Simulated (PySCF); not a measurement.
PySCF input:

```python
from pyscf import gto, scf, dft

mol = gto.M(
    atom='''
    In    0.00000000    0.00000000    0.00000000
    Br   -0.00000000   -0.00000000   -2.36845066
    Br    0.00000000    0.00000000    2.36845066
    ''',
    basis='def2-tzvpd',
    ecp='def2-tzvp',
    charge=0,
    spin=1,
    symmetry='D2h',
    verbose=4,
)

mf = dft.UKS(mol, xc='m062x').density_fit(auxbasis='def2-universal-jkfit')
mf.grids.level = 4
mf.conv_tol = 1e-9
mf.max_cycle = 100
mf.max_memory = 1500
mf.kernel()
if not mf.converged:
    mf = mf.newton()
    mf.kernel(mf.make_rdm1())
mf.analyze()
```

Question: Predict the final energy.

Answer: -5338.52193 Eh (M06-2X/def2-TZVPD).

This state (charge 0, doublet) is run at the relaxed geometry of the species with charge 1 and multiplicity 1.
